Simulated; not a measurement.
The gradient vanishes at this geometry of S2Zn2 (point group C2v).

```xyz
4

Zn    -0.8133    -0.0420     1.4856
S      0.7582    -0.0944    -1.3575
Zn    -0.1340     1.6824    -0.1465
S      0.1891    -1.5461     0.0184
```
Charge 0, spin multiplicity 1.

### Question
Minimum or saddle, according to B3LYP (VWN5)-D3(BJ)/def2-TZVP, restricted as run?

### Answer
Minimum. Modes (cm⁻¹): 71, 141, 184, 282, 296, 485. The finite-difference Hessian keeps the D3 coordination weights fixed. Another start of this set ends 102.3 kJ/mol lower at this level (planar, 4 bonds (2 S with 2 neighbours, 2 Zn with 2 neighbours); D2h). The multiplicity was held at 1; other spin states were not compared, and one may lie lower.
